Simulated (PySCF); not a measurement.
C₂H₂BF₂N, SMILES C1=N[C@@H](F)B1F. Atoms are numbered in the order given.

```xyz
8

F      1.9405    -0.0800     0.0038
B      0.7230     0.2821     0.3541
C     -0.1253     1.5467     0.0918
N     -1.1102     0.7733    -0.2755
C     -0.6580    -0.5031     0.3715
F     -0.8046    -1.5937    -0.4314
H     -0.1328     2.6314    -0.0704
H     -1.2346    -0.6527     1.2978
```
Charge 0, spin multiplicity 1.

Geometry: r2SCAN-D4/def2-SVP. The structure was generated by enumeration; whether it is a known compound was not checked.

Calculation: PBE/def2-TZVP (PySCF).

The molecule is in vacuum.

| Item | Value |
|---|---|
| total energy | -356.45653 hartree |
| highest occupied level | -6.69 eV |
| lowest empty level | -3.09 eV |
| orbital gap | 3.60 eV |
| dipole moment | 2.40 D |
| quadrupole, principal values (traceless, Buckingham form, about the centre of nuclear charge) | -6.25, 1.59, 4.66 D·Å |
| mean static polarisability | 42.6 bohr³ (6.31 Å³) |
| polarisability, principal values | 32.3, 45.9, 49.5 bohr³ |
